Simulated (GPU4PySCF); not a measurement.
Ga2(mu-OMe)2(Me)4 (C6H18Ga2O2), SMILES [Ga]([CH3])([O]C)[CH3].[O](C)[Ga]([CH3])[CH3] (of the two monomers; the molecule is their bridged dimer), neutral, multiplicity 1.

Geometry: ωB97X-D3(BJ)/def2-TZVP. The isomer is the one that the SMILES or the coordinates give; other isomers of the formula were not compared. The values are those of a single conformer.

Computed with ωB97X-D3(BJ)/def2-TZVP (GPU4PySCF).

Frequencies are harmonic and unscaled.

Computed normal modes with their intensities:
| mode | ν (cm⁻¹) | IR (km/mol) | moving atoms (share of kinetic energy) |
|---|---|---|---|
| 1 | 18 | 0.7 | C 66 %, H 25 % |
| 2 | 88 | 0.0 | H 56 %, C 44 % |
| 3 | 92 | 0.0 | H 68 %, C 32 % |
| 4 | 95 | 0.0 | H 86 %, C 14 % |
| 5 | 96 | 0.0 | H 98 % |
| 6 | 100 | 0.6 | H 80 %, C 17 % |
| 7 | 106 | 0.0 | H 92 % |
| 8 | 109 | 0.3 | H 44 %, C 42 %, Ga 11 % |
| 9 | 113 | 0.3 | H 86 %, C 13 % |
| 10 | 114 | 0.0 | H 57 %, C 42 % |
| 11 | 124 | 0.0 | C 55 %, H 36 % |
| 12 | 131 | 0.0 | C 43 %, Ga 34 %, H 23 % |
| 13 | 143 | 11.1 | C 46 %, H 36 %, Ga 16 % |
| 14 | 150 | 6.1 | C 50 %, H 37 %, Ga 10 % |
| 15 | 150 | 0.0 | C 47 %, H 38 %, Ga 14 % |
| 16 | 165 | 0.0 | C 61 %, H 31 %, Ga 8 % |
| 17 | 189 | 0.0 | Ga 46 %, C 34 %, H 20 % |
| 18 | 208 | 0.0 | Ga 49 %, O 29 %, H 12 %, C 9 % |
| 19 | 236 | 0.0 | O 41 %, C 25 %, Ga 20 %, H 14 % |
| 20 | 275 | 27.8 | O 50 %, C 20 %, H 16 %, Ga 14 % |
| 21 | 389 | 66.9 | O 53 %, Ga 24 %, C 15 %, H 8 % |
| 22 | 425 | 0.0 | O 54 %, C 25 %, Ga 13 % |
| 23 | 443 | 0.0 | O 81 %, H 13 % |
| 24 | 518 | 259.6 | O 77 %, Ga 15 % |
| 25 | 553 | 17.3 | C 73 %, H 21 % |
| 26 | 559 | 0.0 | C 71 %, H 20 %, Ga 8 % |
| 27 | 608 | 0.0 | C 56 %, Ga 25 %, H 19 % |
| 28 | 611 | 68.1 | C 56 %, Ga 24 %, H 20 % |
| 29 | 684 | 0.1 | H 83 %, C 17 % |
| 30 | 685 | 0.0 | H 81 %, C 17 % |
| 31 | 686 | 0.0 | H 82 %, C 17 % |
| 32 | 701 | 59.9 | H 78 %, C 18 % |
| 33 | 737 | 0.0 | H 75 %, C 20 % |
| 34 | 750 | 117.6 | H 75 %, C 21 % |
| 35 | 759 | 113.0 | H 77 %, C 21 % |
| 36 | 768 | 0.0 | H 76 %, C 22 % |
| 37 | 1108 | 386.3 | O 50 %, C 45 % |
| 38 | 1134 | 0.0 | O 54 %, C 42 % |
| 39 | 1193 | 6.2 | H 76 %, C 18 % |
| 40 | 1193 | 0.0 | H 77 %, C 18 % |
| 41 | 1212 | 0.0 | H 74 %, C 19 % |
| 42 | 1213 | 5.0 | H 74 %, C 19 % |
| 43 | 1250 | 0.0 | H 79 %, C 21 % |
| 44 | 1251 | 26.2 | H 81 %, C 19 % |
| 45 | 1253 | 63.2 | H 79 %, C 20 % |
| 46 | 1254 | 0.0 | H 81 %, C 19 % |
| 47 | 1463 | 2.5 | H 95 % |
| 48 | 1466 | 0.0 | H 95 % |
| 49 | 1466 | 0.0 | H 95 % |
| 50 | 1469 | 0.0 | H 95 % |
| 51 | 1470 | 5.3 | H 95 % |
| 52 | 1472 | 0.0 | H 95 % |
| 53 | 1473 | 0.0 | H 95 % |
| 54 | 1474 | 4.4 | H 95 % |
| 55 | 1494 | 5.7 | H 88 %, C 11 % |
| 56 | 1496 | 0.0 | H 88 %, C 11 % |
| 57 | 1510 | 0.0 | H 96 % |
| 58 | 1510 | 12.4 | H 96 % |
| 59 | 1510 | 22.5 | H 96 % |
| 60 | 1510 | 0.0 | H 96 % |
| 61 | 3038 | 108.3 | H 98 % |
| 62 | 3039 | 0.0 | H 98 % |
| 63 | 3058 | 0.0 | H 97 % |
| 64 | 3058 | 44.4 | H 97 % |
| 65 | 3060 | 8.7 | H 97 % |
| 66 | 3060 | 0.0 | H 97 % |
| 67 | 3108 | 0.0 | H 90 %, C 10 % |
| 68 | 3108 | 63.1 | H 90 %, C 10 % |
| 69 | 3116 | 0.0 | H 90 %, C 10 % |
| 70 | 3116 | 57.4 | H 90 %, C 10 % |
| 71 | 3136 | 1.4 | H 91 %, C 9 % |
| 72 | 3136 | 0.0 | H 91 %, C 9 % |
| 73 | 3137 | 0.0 | H 91 %, C 9 % |
| 74 | 3137 | 62.5 | H 91 %, C 9 % |
| 75 | 3141 | 0.0 | H 91 %, C 9 % |
| 76 | 3142 | 65.8 | H 91 %, C 9 % |
| 77 | 3142 | 11.1 | H 91 %, C 9 % |
| 78 | 3143 | 0.0 | H 91 %, C 9 % |
